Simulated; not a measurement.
Reactions of AlBrH$_{4}$OSi (`[AlH2][O][SiH2]Br`).

Calculated with an electronic-structure code (gas phase, PBE0-D4/def2-TZVP geometries, no zero-point term in ΔE). CCSD(T)/CBS adds triple-zeta CCSD(T) − MP2 to the extrapolated MP2 energy (def2 sets, frozen cores). This one scheme is used for every species. For Br outer-core shells are correlated without core-valence functions, which leaves a few kJ/mol of doubt a bond. Scalar relativity is left out up to krypton. One conformer a species, not always the lowest. Close contacts that the SMILES don't draw, and that count in the energies: Br···B 2.32 Å in `BCBr`.

**Question.** Order these by ΔE at CCSD(T)/CBS, lowest first. (Best estimate.)
A. `[AlH2][O][SiH2]Br` + HCl → `Cl[SiH2]Br` + `[OH][AlH2]`
B. `[AlH2][O][SiH2]Br` + `[AlH3]` → `[AlH2][O][SiH2][AlH2]` + HBr
C. `[AlH2][O][SiH2]Br` + `O=C[SiH](O)O` → `O=C[SiH2]Br` + `O[SiH](O)[O][AlH2]`
D. `[AlH2][O][SiH2]Br` + `CC([SiH3])BF` → `C[CH]([AlH2])BF` + `[SiH3]O[SiH2]Br`
E. `[AlH2][O][SiH2]Br` + H₂ → `[AlH2][O][SiH3]` + HBr
F. `[AlH2][O][SiH2]Br` + `BCS` → `[AlH2][O][SiH2]S` + `BCBr`
G. `[AlH2][O][SiH2]Br` + `C[SiH2]C=N` → `C[SiH2][SiH2]Br` + `N=C[O][AlH2]`
H. `[AlH2][O][SiH2]Br` + `[AlH2][SiH2]O[SiH3]` → `[AlH2][O][SiH2][AlH2]` + `[SiH3]O[SiH2]Br`

**Answer.** C (-2.6 kcal/mol), H (+0.8 kcal/mol), F (+4.8 kcal/mol), A (+7.1 kcal/mol), D (+12.1 kcal/mol), E (+21.7 kcal/mol), B (+28.3 kcal/mol), G (+32.2 kcal/mol).

Largest T1 diagnostic: 0.015, for `N=C[O][AlH2]`.

Wall-clock times of runs on species here (2 to 13 atoms): PBE0-D4/def2-TZVP relaxation (22 runs), 0.15 s to 1.9 min each on 2 to 4 threads, plus one NVIDIA H100 GPU for one of the runs; PBE0-D4/def2-TZVP vibrational analysis (17 runs), 0.15 s to 3 min each on 2 to 4 threads, plus one NVIDIA H100 GPU for one of the runs. They ran on various AMD EPYC, Arm Neoverse and Intel Xeon processors (where recorded). Some hosts and some GPUs were shared, and the program was a development build.
